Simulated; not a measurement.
trans-MnF2(en)2 (C4H16F2MnN4). The state is a doublet with charge 0. Geometry r2SCAN-D4/def2-SVP; atoms count from 1.

```xyz
27

Mn    0.009   -0.005    0.002
F    -0.501    0.782   -1.681
F     0.481   -0.784    1.696
N    -0.840    1.658    0.839
C     0.225    2.416    1.500
C     1.442    2.411    0.592
N     1.762    1.018    0.272
H    -1.146    2.096   -0.040
H    -1.649    1.567    1.460
H    -0.054    3.457    1.758
H     0.466    1.878    2.433
H     1.198    2.922   -0.356
H     2.273    2.965    1.074
H     2.008    0.481    1.117
H     2.536    0.972   -0.395
N     0.752   -1.483   -1.204
C    -0.120   -2.655   -1.093
C    -1.554   -2.164   -1.009
N    -1.644   -1.204    0.094
H     0.563   -0.951   -2.066
H     1.736   -1.766   -1.190
H    -0.017   -3.374   -1.931
H     0.147   -3.181   -0.159
H    -1.804   -1.611   -1.931
H    -2.246   -3.025   -0.917
H    -1.446   -1.635    1.006
H    -2.578   -0.786    0.126
```

Single mean-field runs in def2-TZVP are fitted with def2-universal-jkfit. The name describes the sextet; other states may take another shape. At PBE0-D4/def2-TZVP a sextet of charge 0 lies 1.77 eV below the doublet, each at its own geometry.

(1) Estimate the Mulliken populations from the PBE0/def2-TZVP orbitals of the program.

(2) Where does the spin sit?

(3) And the Mayer bond orders between heavy atoms (over 0.3)?

Results:

(1) 
| atom | charge (e) | spin (α − β) | d electrons |
| --- | --- | --- | --- |
| Mn1 | 0.37 | 1.05 | 5.85 |
| F2 | -0.61 | 0.01 | – |
| F3 | -0.61 | 0.01 | – |
| N4 | -0.37 | -0.02 | – |
| C5 | -0.14 | 0.00 | – |
| C6 | -0.13 | 0.00 | – |
| N7 | -0.37 | -0.02 | – |
| H8 | 0.26 | 0.00 | – |
| H9 | 0.23 | 0.00 | – |
| H10 | 0.11 | 0.00 | – |
| H11 | 0.13 | 0.00 | – |
| H12 | 0.12 | 0.00 | – |
| H13 | 0.11 | 0.00 | – |
| H14 | 0.26 | 0.00 | – |
| H15 | 0.22 | 0.00 | – |
| N16 | -0.38 | -0.02 | – |
| C17 | -0.13 | 0.00 | – |
| C18 | -0.14 | 0.00 | – |
| N19 | -0.37 | -0.02 | – |
| H20 | 0.26 | 0.00 | – |
| H21 | 0.22 | 0.00 | – |
| H22 | 0.11 | 0.00 | – |
| H23 | 0.12 | 0.00 | – |
| H24 | 0.13 | 0.00 | – |
| H25 | 0.11 | 0.00 | – |
| H26 | 0.26 | 0.00 | – |
| H27 | 0.23 | 0.00 | – |
Mulliken values depend strongly on the basis.

(2) Summed by element: Mn 1.05, F 0.01, N -0.06, C 0.00, H 0.00, of 1 unpaired in all. Largest on single atoms: Mn1 1.05, N16 -0.02, N19 -0.02.

(3) Mn1–F2 0.59 (1.93 Å); Mn1–F3 0.59 (1.92 Å); Mn1–N4 0.41 (2.05 Å); Mn1–N7 0.41 (2.05 Å); Mn1–N16 0.40 (2.05 Å); Mn1–N19 0.41 (2.04 Å); N4–C5 0.99 (1.46 Å); C5–C6 1.06 (1.52 Å); C6–N7 0.99 (1.47 Å); N16–C17 0.99 (1.47 Å); C17–C18 1.06 (1.52 Å); C18–N19 0.99 (1.46 Å).
